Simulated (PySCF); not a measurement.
Ligand exchange on a metal centre used in film growth or etching (Nb Cl-CH3). Isolated molecules, 0 K electronic values unless said otherwise. One relaxed conformer stands for each flexible species; it need not be the lowest.

Level of theory: PBE-D3(BJ)/def2-TZVP // BP86-D3(BJ)/def2-SVP (PySCF). 

```
species                                      HOMO (eV)  coordination number  charge on the central atom (Mulliken) (e)
-------------------------------------------  ---------  -------------------  -----------------------------------------
0 of 5 Cl replaced by CH3 ([Nb(Cl)5])            -7.85                    5                                       1.11
1 of 5 Cl replaced by CH3                        -7.54                    5                                       0.99
2 of 5 Cl replaced by CH3 ([Nb(Cl)3(CH3)2])      -6.82                    5                                       1.02
3 of 5 Cl replaced by CH3 ([Nb(Cl)2(CH3)3])      -6.68                    5                                       1.01
4 of 5 Cl replaced by CH3 ([Nb(Cl)(CH3)4])       -6.35                    5                                       1.04
```
